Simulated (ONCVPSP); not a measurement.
# BLYP ONCV dataset for polonium, scalar-relativistic all-electron reference.

The input file (ONCVPSP 4.0.1):

```
# ATOM AND REFERENCE CONFIGURATION
# atsym  z   nc   nv     iexc    psfile
  Po 84.00   12    3  -106131      upf
#
#   n    l    f
    1    0    2.00
    2    0    2.00
    2    1    6.00
    3    0    2.00
    3    1    6.00
    3    2   10.00
    4    0    2.00
    4    1    6.00
    4    2   10.00
    4    3   14.00
    5    0    2.00
    5    1    6.00
    5    2   10.00
    6    0    2.00
    6    1    4.00
#
# PSEUDOPOTENTIAL AND OPTIMIZATION
# lmax
    2
#
#   l,   rc,      ep,       ncon, nbas, qcut
    0    1.70    0.00    5    9    3.00
    1    2.10    0.00    4    7    3.60
    2    1.90    0.00    5   10    7.20
#
# LOCAL POTENTIAL
# lloc, lpopt,  rc(5),   dvloc0
    4    5    1.60   -1.00
#
# VANDERBILT-KLEINMAN-BYLANDER PROJECTORs
# l, nproj, debl
    0    2    3.00
    1    2    3.70
    2    2    3.70
#
# MODEL CORE CHARGE
# icmod, fcfact, rcfact
    3    4.00    1.30
#
# LOG DERIVATIVE ANALYSIS
# epsh1, epsh2, depsh
   -3.00    5.00    0.02
#
# OUTPUT GRID
# rlmax, drl
    6.00    0.01
#
# TEST CONFIGURATIONS
# ncnf
    4
# nvcnf
#   n    l    f
    3
    5    2   10.00
    6    0    2.00
    6    1    3.00
#
    3
    5    2   10.00
    6    0    2.00
    6    1    2.00
#
    3
    5    2   10.00
    6    0    2.00
    6    1    1.00
#
    3
    5    2   10.00
    6    0    1.00
    6    1    4.00
#
```

Command:

```bash
oncvpsp.x < Po.dat > Po.out
```

The program printed (shortened: citation, most of the input echo, consistency checks and plot data are left out):

```
ONCVPSP  (Optimized Norm-Conservinng Vanderbilt PSeudopotential)
scalar-relativistic version 4.0.1

#   n    l    f        energy (Ha)
    1    0    2.00    -3.4286717E+03
    2    0    2.00    -6.1880450E+02
    2    1    6.00    -5.2768483E+02
    3    0    2.00    -1.5017061E+02
    3    1    6.00    -1.2424107E+02
    3    2   10.00    -9.8644923E+01
    4    0    2.00    -3.4909975E+01
    4    1    6.00    -2.6419422E+01
    4    2   10.00    -1.6854137E+01
    4    3   14.00    -6.3532290E+00
    5    0    2.00    -6.3113306E+00
    5    1    6.00    -3.8934916E+00
    5    2   10.00    -1.2124851E+00
    6    0    2.00    -6.1733826E-01
    6    1    4.00    -2.0147616E-01

Reference configufation results
  iterations    23
  all-electron total energy (Ha)   -2.21938192D+04

Begin loop to  construct optimized pseudo wave functions
and semi-local pseudopoentials for all angular momenta

   Wellstate for l =  0  n =  8
     eigenvalue =   2.3827
     asymptotic potential =   2.8827
     half-point radius =  3.6033

Calculating optimized projector #   1

 for l=   0

    Fraction of norm inside rc  0.317225
    Optimizing pswf for qcut=   3.01 a_B^-1,  ecut=   4.52 Ha
    Residual kinetic energy error=  2.19D-02 Ha

    Energy error per electron        Cutoff
         Ha          eV             Ha
         0.01000     0.27211        5.87
         0.00100     0.02721       41.06
         0.00010     0.00272       76.25
         0.00001     0.00027       86.17

Calculating optimized projector #   2

 for l=   0

    Fraction of norm inside rc  0.093168
    Optimizing pswf for qcut=   3.01 a_B^-1,  ecut=   4.52 Ha
    Residual kinetic energy error=  1.86D-01 Ha

    Energy error per electron        Cutoff
         Ha          eV             Ha
         0.01000     0.27211       45.94
         0.00100     0.02721       94.85
         0.00010     0.00272      107.45
         0.00001     0.00027      117.83

   Wellstate for l =  1  n =  8
     eigenvalue =   3.4985
     asymptotic potential =   3.9985
     half-point radius =  3.4091

Calculating optimized projector #   1

 for l=   1

    Fraction of norm inside rc  0.258979
    Optimizing pswf for qcut=   3.60 a_B^-1,  ecut=   6.46 Ha
    Residual kinetic energy error=  1.01D-03 Ha

    Energy error per electron        Cutoff
         Ha          eV             Ha
         0.01000     0.27211        3.50
         0.00100     0.02721        6.57
         0.00010     0.00272       14.87
         0.00001     0.00027       27.10

Calculating optimized projector #   2

 for l=   1

    Fraction of norm inside rc  0.133574
    Optimizing pswf for qcut=   3.60 a_B^-1,  ecut=   6.46 Ha
    Residual kinetic energy error=  1.01D-01 Ha

    Energy error per electron        Cutoff
         Ha          eV             Ha
         0.01000     0.27211       12.36
         0.00100     0.02721       25.60
         0.00010     0.00272       44.28
         0.00001     0.00027       58.75

   Wellstate for l =  2  n =  7
     eigenvalue =   2.4875
     asymptotic potential =   2.9875
     half-point radius =  3.2422

Calculating optimized projector #   1

 for l=   2

    Fraction of norm inside rc  0.934213
    Optimizing pswf for qcut=   7.19 a_B^-1,  ecut=  25.86 Ha
    Residual kinetic energy error=  1.45D-04 Ha

    Energy error per electron        Cutoff
         Ha          eV             Ha
         0.01000     0.27211       19.24
         0.00100     0.02721       22.84
         0.00010     0.00272       28.00
         0.00001     0.00027       95.02

Calculating optimized projector #   2

 for l=   2

    Fraction of norm inside rc  0.192537
    Optimizing pswf for qcut=   7.19 a_B^-1,  ecut=  25.86 Ha
    Residual kinetic energy error=  3.82D-04 Ha

    Energy error per electron        Cutoff
         Ha          eV             Ha
         0.01000     0.27211       19.95
         0.00100     0.02721       24.20
         0.00010     0.00272       36.87
         0.00001     0.00027      113.53

Construct Vanderbilt / Kleinmman-Bylander projectors

B matrix Hermiticity error, ll=   0
   1   2   -3.0745E-04

  Orthonormal projector coefficients  2.4393E+01  3.9452E+00

B matrix Hermiticity error, ll=   1
   1   2   -2.8796E-04

  Orthonormal projector coefficients  7.5370E+00  1.0204E+00

B matrix Hermiticity error, ll=   2
   1   2   -6.3943E-04

  Orthonormal projector coefficients -1.7931E+00 -6.3788E-01

Model core correction analysis
  based on d2Exc/dn_idn_j

d2excae - all-electron derivatives

   -2.021995D-02   -8.321191D-03   -3.574975D-03
   -8.321013D-03   -1.989268D-02   -1.498396D-02
   -3.574858D-03   -1.498368D-02   -1.748015D-02

d2excps - pseudofunction derivatives with no core correction

   -3.145052D-02   -1.091289D-02   -4.405649D-03
   -1.091275D-02   -2.099939D-02   -1.570327D-02
   -4.405550D-03   -1.570304D-02   -1.783521D-02

rms 2nd derivative error    3.990620E-03

rmatch, rhocmatch    0.9864   11.8466

Teter function model core charge with specified parameters

d2excps - pseudofunction derivatives with core correction

   -2.439647D-02   -1.006163D-02   -4.201428D-03
   -1.006148D-02   -2.049569D-02   -1.550456D-02
   -4.201318D-03   -1.550430D-02   -1.775067D-02

rms 2nd derivative error    1.675489E-03

Pseudoatom total energy  -82.509916

Diagnostic tests using Vanderbilt-Kleinman-Bylander pseudopotentials
  1 or more projectors used as specified by nproj input data

   l    rcore       rmatch      e in        delta e   norm test  slope test

   0   1.7000051   1.7516210  -0.6173383  -0.0000033   1.0000103   0.9999229
   0   1.7000051   1.7516210   2.3826617   0.0000052   1.0002528   1.0002528

   1   2.1085191   2.1725383  -0.2014762   0.0000003   1.0000230   1.0000034
   1   2.1085191   2.1725383   3.4985238   0.0000482   0.9996105   0.9996105

   2   1.9046355   1.9624643  -1.2124851  -0.0000104   1.0002412   1.0002460
   2   1.9046355   1.9624643   2.4875149   0.0000470   1.0001695   1.0001695

 Testing for bound ghosts
   n   l    E NL Schr. Eq   E Basis Diag.   E Cutoff

   1   0       -0.617342       -0.613949    119.94

   2   1       -0.201476       -0.194270     49.56

   3   2       -1.212495       -1.212493    153.33

 Testing for highly-localized positive-energy ghosts
       l    <radius>/rc     E Basis Diag.   E Cutoff

       0        0.421957        0.493472    119.94  WARNING - GHOST(+)

       1        0.302044        3.123815     49.56  WARNING - GHOST(+)

Test configuration 0

   n   l     f        eae           eps        diff
   1   0  2.0000-3428.67170421
   2   0  2.0000 -618.80449825
   2   1  6.0000 -527.68483372
   3   0  2.0000 -150.17061019
   3   1  6.0000 -124.24106589
   3   2 10.0000  -98.64492268
   4   0  2.0000  -34.90997534
   4   1  6.0000  -26.41942179
   4   2 10.0000  -16.85413651
   4   3 14.0000   -6.35322896
   5   0  2.0000   -6.31133055
   5   1  6.0000   -3.89349161
   5   2 10.0000   -1.21248508   -1.21249547   -1.04D-05
   6   0  2.0000   -0.61733826   -0.61734157   -3.31D-06
   6   1  4.0000   -0.20147616   -0.20147582    3.40D-07

    Total energies and differences
      AE_ref= -2.21938192D+04  AE_tst= -2.21938192D+04  dif=  0.00D+00
      PS_ref= -8.25099163D+01  PS_tst= -8.25099163D+01  dif= -2.13D-13
      PSP excitation error=  2.13D-13

Test configuration 1

   n   l     f        eae           eps        diff
   1   0  2.0000-3428.98914685
   2   0  2.0000 -619.12092846
   2   1  6.0000 -528.00134562
   3   0  2.0000 -150.48669164
   3   1  6.0000 -124.55715426
   3   2 10.0000  -98.96098534
   4   0  2.0000  -35.22581810
   4   1  6.0000  -26.73523564
   4   2 10.0000  -17.16990487
   4   3 14.0000   -6.66894460
   5   0  2.0000   -6.62628350
   5   1  6.0000   -4.20822703
   5   2 10.0000   -1.52570583   -1.52424473    1.46D-03
   6   0  2.0000   -0.91380731   -0.91356545    2.42D-04
   6   1  3.0000   -0.47248270   -0.47238913    9.36D-05

    Total energies and differences
      AE_ref= -2.21938192D+04  AE_tst= -2.21934855D+04  dif=  3.34D-01
      PS_ref= -8.25099163D+01  PS_tst= -8.21760911D+01  dif=  3.34D-01
      PSP excitation error= -1.24D-04

Test configuration 2

   n   l     f        eae           eps        diff
   1   0  2.0000-3429.35397400
   2   0  2.0000 -619.48386172
   2   1  6.0000 -528.36442499
   3   0  2.0000 -150.84892166
   3   1  6.0000 -124.91939477
   3   2 10.0000  -99.32318925
   4   0  2.0000  -35.58752989
   4   1  6.0000  -27.09688166
   4   2 10.0000  -17.53145629
   4   3 14.0000   -7.03038534
   5   0  2.0000   -6.98606672
   5   1  6.0000   -4.56746082
   5   2 10.0000   -1.88198560   -1.87816516    3.82D-03
   6   0  2.0000   -1.24494503   -1.24429139    6.54D-04
   6   1  2.0000   -0.77548623   -0.77519682    2.89D-04

    Total energies and differences
      AE_ref= -2.21938192D+04  AE_tst= -2.21928642D+04  dif=  9.55D-01
      PS_ref= -8.25099163D+01  PS_tst= -8.15545819D+01  dif=  9.55D-01
      PSP excitation error= -2.53D-04

Test configuration 3

   n   l     f        eae           eps        diff
   1   0  2.0000-3429.75763943
   2   0  2.0000 -619.88466455
   2   1  6.0000 -528.76544407
   3   0  2.0000 -151.24860904
   3   1  6.0000 -125.31909590
   3   2 10.0000  -99.72284597
   4   0  2.0000  -35.98636521
   4   1  6.0000  -27.49560699
   4   2 10.0000  -17.93003023
   4   3 14.0000   -7.42878107
   5   0  2.0000   -7.38174315
   5   1  6.0000   -4.96216439
   5   2 10.0000   -2.27210632   -2.26503127    7.08D-03
   6   0  2.0000   -1.60219833   -1.60092548    1.27D-03
   6   1  1.0000   -1.10310409   -1.10246565    6.38D-04

    Total energies and differences
      AE_ref= -2.21938192D+04  AE_tst= -2.21919272D+04  dif=  1.89D+00
      PS_ref= -8.25099163D+01  PS_tst= -8.06175734D+01  dif=  1.89D+00
      PSP excitation error= -2.77D-04

Test configuration 4

   n   l     f        eae           eps        diff
   1   0  2.0000-3429.05543398
   2   0  2.0000 -619.18609734
   2   1  6.0000 -528.06636992
   3   0  2.0000 -150.55237581
   3   1  6.0000 -124.62281453
   3   2 10.0000  -99.02657380
   4   0  2.0000  -35.29160423
   4   1  6.0000  -26.80095145
   4   2 10.0000  -17.23552255
   4   3 14.0000   -6.73451391
   5   0  2.0000   -6.69085668
   5   1  6.0000   -4.27202875
   5   2 10.0000   -1.58516194   -1.58551959   -3.58D-04
   6   0  1.0000   -0.95192139   -0.95187503    4.64D-05
   6   1  4.0000   -0.49881164   -0.49854805    2.64D-04

    Total energies and differences
      AE_ref= -2.21938192D+04  AE_tst= -2.21930383D+04  dif=  7.81D-01
      PS_ref= -8.25099163D+01  PS_tst= -8.17287850D+01  dif=  7.81D-01
      PSP excitation error= -2.31D-04
```

The run took about 4.2 s on one core of a shared server CPU.
